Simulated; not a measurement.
The numbers below are computed, except where a source is named.
Ts XCIX, 19 electrons, occupied as [Ar] 3d1 (not the ground configuration). Code: a radial shooting solver on a logarithmic mesh with Libxc functionals. Model: scalar-relativistic Kohn-Sham, PBE, spin-polarised, spherical densities, point nucleus; open shells are filled with parallel spins first (spin-orbit coupling, left out, can overturn this in heavy ions).

Local quantities along the radius. ELF = 1/(1 + alpha^2) is the electron localisation function; alpha = (tau - tau_W)/tau_unif compares the Pauli kinetic energy density with that of the uniform gas (summed over spins); -r V(r) is the screened charge that the Kohn-Sham potential of spin up presents (atomic units); r v_xc is r times the local exchange-correlation potential of spin up (hartree bohr); 4 pi r^2 rho is in e/bohr. tau is taken from the large components.

| r (bohr) | ELF | alpha | -r V(r) | r v_xc | 4 pi r^2 rho |
|---|---|---|---|---|---|
| 0.0007295 | 1.000 | 0.01144 | 116.6 | -0.2099 | 74.19 |
| 0.0009054 | 1.000 | 0.01418 | 116.5 | -0.2283 | 88.81 |
| 0.001115 | 1.000 | 0.01773 | 116.3 | -0.2488 | 104.5 |
| 0.001384 | 0.999 | 0.02288 | 116.2 | -0.2730 | 122.2 |
| 0.001703 | 0.999 | 0.03001 | 115.9 | -0.2989 | 139.9 |
| 0.002114 | 0.998 | 0.04110 | 115.7 | -0.3281 | 157.9 |
| 0.002603 | 0.997 | 0.05773 | 115.4 | -0.3575 | 173.4 |
| 0.00323 | 0.993 | 0.08599 | 115.0 | -0.3882 | 185.6 |
| 0.003977 | 0.983 | 0.1326 | 114.6 | -0.4164 | 191.7 |
| 0.004936 | 0.954 | 0.2194 | 114.1 | -0.4426 | 190.9 |
| 0.006078 | 0.878 | 0.3725 | 113.5 | -0.4633 | 182.9 |
| 0.007543 | 0.701 | 0.6533 | 112.9 | -0.4800 | 169.5 |
| 0.009287 | 0.475 | 1.050 | 112.1 | -0.4926 | 156.9 |
| 0.01153 | 0.339 | 1.395 | 111.2 | -0.5073 | 151.6 |
| 0.01419 | 0.361 | 1.331 | 110.3 | -0.5481 | 160.8 |
| 0.01761 | 0.525 | 0.9520 | 109.2 | -0.6378 | 185.9 |
| 0.02169 | 0.710 | 0.6399 | 108.1 | -0.7378 | 215.5 |
| 0.02691 | 0.810 | 0.4846 | 106.9 | -0.8188 | 231.8 |
| 0.03314 | 0.808 | 0.4874 | 105.6 | -0.8527 | 215.9 |
| 0.04113 | 0.642 | 0.7462 | 104.4 | -0.8301 | 168.4 |
| 0.05063 | 0.302 | 1.519 | 103.1 | -0.7739 | 119.8 |
| 0.06284 | 0.218 | 1.894 | 102.0 | -0.7588 | 99.21 |
| 0.07737 | 0.517 | 0.9673 | 101.0 | -0.9203 | 108.3 |
| 0.09603 | 0.802 | 0.4967 | 100.2 | -1.026 | 111.3 |
| 0.1182 | 0.839 | 0.4381 | 99.45 | -0.9690 | 83.38 |
| 0.1467 | 0.728 | 0.6118 | 98.89 | -0.7548 | 39.73 |
| 0.1807 | 0.393 | 1.243 | 98.62 | -0.5882 | 11.78 |
| 0.2242 | 0.060 | 3.975 | 98.49 | -0.4908 | 1.792 |
| 0.2761 | 0.003 | 19.74 | 98.26 | -0.2629 | 0.1425 |
| 0.3426 | 0.000 | 192.1 | 98.09 | -0.08947 | 0.004136 |

On this mesh the ELF has minima near r = 0.013, 0.057 bohr, which separate the shells, and maxima near 0.030 (0.82), 0.12 (0.84).

The run behind this took 0.15 s on one thread of Arm Neoverse V2. The host was shared with other jobs.
